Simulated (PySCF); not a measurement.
Isomers of C9H14Se, mass 202.026 u with the commonest isotopes. Theory: PBE0-D3(BJ)/def2-SVP geometry optimisation, gas phase (PySCF 2.14.0). One conformer each, none proved a minimum here; rigid rotors.

Question: Order these by out-of-plane moment Σ m c² = (Ia + Ib − Ic)/2, largest first.
A. `[CH3:1][Se:2][CH2:3][C:4]#[C:5][CH2:6][CH:7]1[CH2:8][CH2:9][CH2:10]1` with C1–Se2–C3–C4 -59°, C5–C6–C7–C8 172°, C6–C7–C8–C9 -142°, C7–C8–C9–C10 19°, C8–C9–C10–C7 -19°, C6–C7–C10–C9 142°
B. `[CH3:1][Se:2][C:3]1=[C:4]=[CH:5][CH2:6][CH2:7][CH2:8][CH2:9][CH2:10]1` with C1–Se2–C3–C4 -3°, C4–C5–C6–C7 11°, C5–C6–C7–C8 62°, C6–C7–C8–C9 -115°, C7–C8–C9–C10 79°
C. `[CH3:1][Se:2]/[C:3]1=[CH:4]/[CH2:5][CH2:6]/[CH:7]=[CH:8]\[CH2:9][CH2:10]1` with C1–Se2–C3–C4 1°, C3–C4–C5–C6 74°, C4–C5–C6–C7 -99°, C5–C6–C7–C8 67°, C7–C8–C9–C10 -69°

Answer: B (81.52 u·Å²), A (45.13 u·Å²), C (38.66 u·Å²).

Question: Order these by rotational constant C, largest first.
A. `[CH3:1][Se:2][C:3]1=[C:4]=[CH:5][CH2:6][CH2:7][CH2:8][CH2:9][CH2:10]1` with C1–Se2–C3–C4 -3°, C4–C5–C6–C7 11°, C5–C6–C7–C8 62°, C6–C7–C8–C9 -115°, C7–C8–C9–C10 79°
B. `[CH3:1][Se:2]/[C:3]1=[CH:4]/[CH2:5][CH2:6]/[CH:7]=[CH:8]\[CH2:9][CH2:10]1` with C1–Se2–C3–C4 1°, C3–C4–C5–C6 74°, C4–C5–C6–C7 -99°, C5–C6–C7–C8 67°, C7–C8–C9–C10 -69°
C. `[CH3:1][Se:2][CH2:3][C:4]#[C:5][CH2:6][CH:7]1[CH2:8][CH2:9][CH2:10]1` with C1–Se2–C3–C4 -59°, C5–C6–C7–C8 172°, C6–C7–C8–C9 -142°, C7–C8–C9–C10 19°, C8–C9–C10–C7 -19°, C6–C7–C10–C9 142°

Answer: A (549.4 MHz), B (449.0 MHz), C (317.3 MHz).

Question: Order these by rotational constant B, smallest first.
A. `[CH3:1][Se:2][C:3]1=[C:4]=[CH:5][CH2:6][CH2:7][CH2:8][CH2:9][CH2:10]1` with C1–Se2–C3–C4 -3°, C4–C5–C6–C7 11°, C5–C6–C7–C8 62°, C6–C7–C8–C9 -115°, C7–C8–C9–C10 79°
B. `[CH3:1][Se:2][CH2:3][C:4]#[C:5][CH2:6][CH:7]1[CH2:8][CH2:9][CH2:10]1` with C1–Se2–C3–C4 -59°, C5–C6–C7–C8 172°, C6–C7–C8–C9 -142°, C7–C8–C9–C10 19°, C8–C9–C10–C7 -19°, C6–C7–C10–C9 142°
C. `[CH3:1][Se:2]/[C:3]1=[CH:4]/[CH2:5][CH2:6]/[CH:7]=[CH:8]\[CH2:9][CH2:10]1` with C1–Se2–C3–C4 1°, C3–C4–C5–C6 74°, C4–C5–C6–C7 -99°, C5–C6–C7–C8 67°, C7–C8–C9–C10 -69°

Answer: B (356.5 MHz), C (535.1 MHz), A (675.7 MHz).

| SMILES | point group | Ia (u·Å²) | Ib (u·Å²) | Ic (u·Å²) | κ | μa (D) | μb (D) | μc (D) |
| --- | --- | --- | --- | --- | --- | --- | --- | --- |
| C[Se]C1=C=CCCCCC1 | C1 | 334.90 | 747.98 | 919.84 | -0.74 | 1.01 | 0.63 | 0.61 |
| C[Se]/C1=C/CC/C=C\CC1 | C1 | 258.36 | 944.47 | 1125.52 | -0.89 | 0.18 | 1.01 | 0.21 |
| C[Se]CC#CCC1CCC1 | C1 | 265.41 | 1417.52 | 1592.66 | -0.95 | 1.29 | 0.01 | 0.89 |
| C=C(C)[C@@]1(C)CC[C@@H]1C=[Se] | C1 | 328.32 | 951.49 | 1117.03 | -0.86 | 1.96 | 0.99 | 0.50 |

Cost: 4 timed runs behind this (PBE0-D3(BJ)/def2-SVP geometry optimisation; inputs of 24 atoms) took 4.1 to 18 min of wall time each, on one thread of Arm Neoverse V2 or Intel Xeon Platinum 8488C (where recorded). Some hosts were shared, so the times are rough.
